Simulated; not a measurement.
Reactions of `[F][GeH2][NH][GeH3]`.

Gas-phase electronic energies from the program, PBE0-D4/def2-TZVP geometries. CBS: MP2 limit from def2 TZ/QZ plus the TZ coupled-cluster correction, frozen cores. This one scheme is used for every species. DFT in def2-TZVPP. Elements past krypton have def2 core potentials. For Br, Ge, I, In outer-core shells are correlated without core-valence functions, which leaves a few kJ/mol of doubt a bond. Scalar relativity is left out up to krypton. Each species was taken in one conformer, which may not be the lowest.

| reaction | ωB97X-V (eV) | r2SCAN-D4 (eV) | PBE-D4 (eV) | CCSD(T)/CBS(def2) (eV) |
| --- | --- | --- | --- | --- |
| `[F][GeH2][NH][GeH3]` + CH₃NH₂ → `C[NH][GeH3]` + `[NH2][GeH2][F]` | 0.09 | 0.08 | 0.06 | 0.11 |
| `[F][GeH2][NH][GeH3]` + H₂ → `[F][GeH3]` + `[NH2][GeH3]` | 0.14 | 0.15 | 0.12 | 0.21 |
| `[F][GeH2][NH][GeH3]` + HI → `[F][GeH2][I]` + `[NH2][GeH3]` | -0.50 | -0.57 | -0.60 | -0.48 |
| `[F][GeH2][NH][GeH3]` + `[SiH3][SiH2][GeH3]` → `[F][GeH2][SiH2][SiH3]` + `[GeH3][NH][GeH3]` | 0.33 | 0.34 | 0.32 | 0.35 |
| `[F][GeH2][NH][GeH3]` + `[GeH3][Br]` → `[F][GeH2][Br]` + `[GeH3][NH][GeH3]` | 0.25 | 0.23 | 0.22 | 0.25 |
| `[F][GeH2][NH][GeH3]` + `NCS` → `NC[S][GeH3]` + `[NH2][GeH2][F]` | -0.50 | -0.56 | -0.59 | -0.48 |
| `[F][GeH2][NH][GeH3]` + `C=[CH][In]([F])[Cl]` → `[F][In]([Cl])[GeH3]` + `C=C[NH][GeH2][F]` | -0.32 | -0.46 | -0.55 | -0.25 |

Largest T1 diagnostic: 0.014, for `C=[CH][In]([F])[Cl]`.

Wall-clock times of runs on species here (2 to 11 atoms): PBE-D4/def2-TZVPP single point (19 runs), 0.1 to 3.6 s each on 2 to 4 threads; PBE0-D4/def2-TZVP vibrational analysis (17 runs), 0.15 s to 2.8 min each on 2 to 4 threads, plus one NVIDIA H100 GPU for one of the runs. They ran on various AMD EPYC, Arm Neoverse and Intel Xeon processors (where recorded). Some hosts and some GPUs were shared with other jobs. The program was a development build.
